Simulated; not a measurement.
All-electron atom: Hf68+ in [He] 2s2.

Calculated with a radial shooting solver on a logarithmic mesh with Libxc functionals: non-relativistic Kohn-Sham, PBE, spin-polarised, spherical densities, point nucleus; relativity is left out, which matters for an element this heavy.

Energy parts (eV):
| part | energy |
|---|---|
| total | -173262.78 |
| kinetic | 173259.73 |
| electron-nucleus | -349567.51 |
| Hartree | 4622.73 |
| exchange-correlation | -1577.72 |

Orbitals (lengths in bohr, moments of r in powers of bohr; <r^-3> diverges for s and p1/2):
orbital  occ.  eigenvalue (eV)      <r^4>  <r^-3>
1s          2        -68070.60  8.652e-07       -
2s          2        -16466.80  0.0001171       -

The highest occupied level is 2s at -16466.8 eV. Virial ratio -V/T = 2.00002. Summed over all electrons, <r^2> = 0.01808 bohr^2, which gives a Langevin (diamagnetic) susceptibility term of -0.0143 x 10^-6 cm^3/mol. The density falls to 0.001 e/bohr^3 at r = 0.31 bohr.

Time and hardware: the run behind this took 0.08 s (wall time) on one thread (processor not recorded).
